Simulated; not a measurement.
Born–Oppenheimer molecular dynamics of C₃H₁₁NOSi (17 atoms, charge 0, multiplicity 1). It starts from a relaxed structure.

Computed with RKS BHLYP/STO-3G.

```
ensemble                      : NVE (velocity Verlet)
time step                     : 0.5 fs
steps asked                   : 245
starting velocities drawn for : 1000 K
seed                          : 706474
```

First frame:

```xyz
17
Properties=species:S:1:pos:R:3
C -1.498 -0.331 -0.450
C 0.028 -0.540 -0.292
Si 0.410 -1.689 1.149
C 0.782 0.817 -0.097
N 0.530 1.894 -1.111
O 0.407 1.321 1.205
H -1.738 0.232 -1.356
H -1.899 0.215 0.406
H -2.016 -1.290 -0.516
H 0.411 -0.993 -1.211
H 0.026 -3.022 0.793
H -0.317 -1.300 2.318
H 1.815 -1.672 1.424
H 1.873 0.617 -0.148
H -0.505 1.962 -1.234
H 0.872 1.531 -2.029
H 0.800 2.248 1.189
```

Q: What does the run give?

A: All steps were run.

```yaml
steps_done: 245
time_covered: 122.5 fs
mean_temperature_over_the_second_half: 484 K
spread_of_the_potential_energy_over_the_second_half: 8.4 meV per atom
mean_potential_energy_of_the_second_half_above_the_start: 59.4 meV per atom
```

The conserved energy stayed within 0.75 meV per atom of its start (net change 0.32 meV per atom), so the integration is sound. Over the second half the temperature averaged 0.48 of the 1000 K drawn at the start: a run that starts near a minimum puts about half its kinetic energy into the potential. A run of 0.12 ps of so small a system gives no equilibrium averages. Limits of this set-up: minimal basis.

Q: What happens to the structure?

A: The same pairs are bonded in the first frame and the last. Pairs count as bonded within 1.25 times the sum of covalent radii (0.12 Å more for H–H). Another seed would give other details.

Q: How do temperature and energy run in time?

A: 
```json
{"time (fs)": "0", "T (K)": "1000", "potential energy less start (eV)": "0.000", "conserved less start (meV/atom)": "0.00"}
{"time (fs)": "6", "T (K)": "428", "potential energy less start (eV)": "1.115", "conserved less start (meV/atom)": "0.36"}
{"time (fs)": "12", "T (K)": "595", "potential energy less start (eV)": "0.794", "conserved less start (meV/atom)": "0.52"}
{"time (fs)": "18", "T (K)": "346", "potential energy less start (eV)": "1.276", "conserved less start (meV/atom)": "0.46"}
{"time (fs)": "24", "T (K)": "570", "potential energy less start (eV)": "0.838", "conserved less start (meV/atom)": "0.22"}
{"time (fs)": "30", "T (K)": "410", "potential energy less start (eV)": "1.153", "conserved less start (meV/atom)": "0.45"}
{"time (fs)": "36", "T (K)": "503", "potential energy less start (eV)": "0.971", "conserved less start (meV/atom)": "0.41"}
{"time (fs)": "42", "T (K)": "559", "potential energy less start (eV)": "0.863", "conserved less start (meV/atom)": "0.44"}
{"time (fs)": "48", "T (K)": "557", "potential energy less start (eV)": "0.864", "conserved less start (meV/atom)": "0.36"}
{"time (fs)": "54", "T (K)": "544", "potential energy less start (eV)": "0.890", "conserved less start (meV/atom)": "0.35"}
{"time (fs)": "60", "T (K)": "472", "potential energy less start (eV)": "1.031", "conserved less start (meV/atom)": "0.40"}
{"time (fs)": "66", "T (K)": "379", "potential energy less start (eV)": "1.214", "conserved less start (meV/atom)": "0.59"}
{"time (fs)": "72", "T (K)": "482", "potential energy less start (eV)": "1.013", "conserved less start (meV/atom)": "0.48"}
{"time (fs)": "78", "T (K)": "483", "potential energy less start (eV)": "1.006", "conserved less start (meV/atom)": "0.23"}
{"time (fs)": "84", "T (K)": "662", "potential energy less start (eV)": "0.659", "conserved less start (meV/atom)": "0.24"}
{"time (fs)": "90", "T (K)": "417", "potential energy less start (eV)": "1.141", "conserved less start (meV/atom)": "0.61"}
{"time (fs)": "96", "T (K)": "579", "potential energy less start (eV)": "0.823", "conserved less start (meV/atom)": "0.45"}
{"time (fs)": "102", "T (K)": "513", "potential energy less start (eV)": "0.951", "conserved less start (meV/atom)": "0.42"}
{"time (fs)": "108", "T (K)": "478", "potential energy less start (eV)": "1.019", "conserved less start (meV/atom)": "0.41"}
{"time (fs)": "114", "T (K)": "525", "potential energy less start (eV)": "0.930", "conserved less start (meV/atom)": "0.48"}
{"time (fs)": "120", "T (K)": "433", "potential energy less start (eV)": "1.110", "conserved less start (meV/atom)": "0.58"}
```

Run time: 13 min on 1 thread of Arm Neoverse V1, on a shared host, peak memory 0.094 GiB.
